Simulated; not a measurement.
Results of a calculation; reference values are marked as such.
Species: Fm I. Configuration: [Rn] 5f12.25 7s1.75 (fractional occupations, a model configuration). Level of theory: scalar-relativistic Kohn-Sham, LDA (Slater exchange, Perdew-Wang correlation), spin-unpolarised, spherical densities, point nucleus (a radial shooting solver on a logarithmic mesh with Libxc functionals).

Radial electron density D(r) = 4 pi r^2 rho(r):

r (bohr)  D(r) (e/bohr)
0.001546          57.22
0.002129          78.50
0.002932          102.9
0.00407           127.5
0.005604          144.6
0.007718          148.5
0.01063           138.8
0.01475           128.8
0.02032           142.3
0.02798           181.0
0.03853           201.5
0.05349           173.2
0.07367           164.0
0.1014            196.3
0.1397            162.3
0.1939            128.1
0.2671            146.3
0.3678            87.58
0.5065            52.32
0.7031            46.74
0.9683            27.58
1.333             15.15
1.836             6.605
2.549             2.031
3.511            0.7764
4.835            0.3242
6.658           0.07561
9.242          0.006391
12.73         0.0001687

D(r) has 4 maxima, at r = 0.00712, 0.0373, 0.106, 0.255 bohr, and minima at 0.0150, 0.0659, 0.183 bohr, inside which lie 1.81, 10.69, 30.16 electrons.

The run behind this took 0.17 s of wall time on one thread (processor not recorded).
